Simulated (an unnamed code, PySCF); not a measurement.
C4H10BBrO (SMILES CCOB(Br)CC), singlet, geometry from GFN2-xTB, with bond 13-11 at 1.4 times its length. Base run: CASSCF(4,6)/STO-3G (PySCF).

Here is a job for PySCF.
```python
from pyscf import gto, scf, mcscf
import numpy

mol = gto.M(
    atom='''
B    -0.616679   -0.212844   -0.226126
Br    1.025099    0.784255   -0.265674
C    -1.533718   -0.240880   -1.525978
C    -1.813336    1.144994   -2.121963
H    -2.481969   -0.735510   -1.305274
H    -1.041575   -0.845531   -2.295759
H    -0.884372    1.648367   -2.383556
H    -2.350036    1.767690   -1.408512
H    -2.418239    1.057637   -3.021576
O    -0.982210   -0.870011    0.853617
C    -0.284103   -1.001932    2.080316
C     0.677460   -2.181363    2.033241
H     0.486442    0.290038    2.389692
H    -1.047225   -1.156781    2.848881
H     1.452198   -2.008364    1.289155
H     1.148144   -2.305388    3.004190
H     0.141587   -3.092552    1.777753
''',
    basis='sto-3g',
    charge=0,
    spin=0,
    verbose=4,
)

mf = scf.RHF(mol)
mf.kernel()
mc = mcscf.CASSCF(mf, 6, 4)
mc.fix_spin_(ss=0.0)
mc.kernel()
occ = numpy.linalg.eigvalsh(mc.fcisolver.make_rdm1(mc.ci, mc.ncas, mc.nelecas))[::-1]
ss = mc.fcisolver.spin_square(mc.ci, mc.ncas, mc.nelecas)[0]
print('natural occupations', occ.round(4), ' <S^2>', round(ss, 4))
```

Programs used: unnamed code, PySCF; a row that names a program was run with it.

The base run was repeated with changes; each row names its change, and settings that it needs were set with it.

| change | ΔE vs base (kcal/mol) | natural occupations | <S^2> of the state |
|---|---|---|---|
| base | 0.000 | 1.98 1.91 0.09 0.02 0.00 0.00 | 0.00 |
| fix_spin_ = off | 0.000 | 1.98 1.91 0.09 0.02 0.00 0.00 | 0.00 |
| active space = 6 electrons, 8 orbitals | -11.81 | 1.98 1.97 1.91 0.09 0.03 0.02 0.00 0.00 | 0.00 |
| conv_tol = 1e-5 | 0.110 | 1.98 1.91 0.09 0.02 0.00 0.00 | 0.00 |
| active space = 6 electrons, 6 orbitals | -10.21 | 1.98 1.97 1.91 0.09 0.03 0.02 | 0.00 |
| active space = 2 electrons, 4 orbitals | 12.68 | 1.91 0.09 0.00 0.00 | 0.00 |
| active space = 4 electrons, 3 orbitals | 30.64 | 2.00 1.98 0.02 | 0.00 |
| code = unnamed | ? | - | - |
| solver = newton | ? | 1.98 1.91 0.09 0.02 0.00 0.00 | 0.00 |
| state_average = 2 states | ? | - | - |
| code = unnamed; correction = SC-NEVPT2, all electrons | -168.3 | - | - |

Problem. Some entries are withheld; supply them.

Solution. 
- code = unnamed, ΔE vs base (kcal/mol): 2.39
- solver = newton, ΔE vs base (kcal/mol): 5.04
- state_average = 2 states, ΔE vs base (kcal/mol): 34.45

Active orbitals are taken around the Fermi level unless the row says otherwise; CASSCF can end in different local minima, and two programs can end on different orbitals. State-averaged rows give the lowest state.
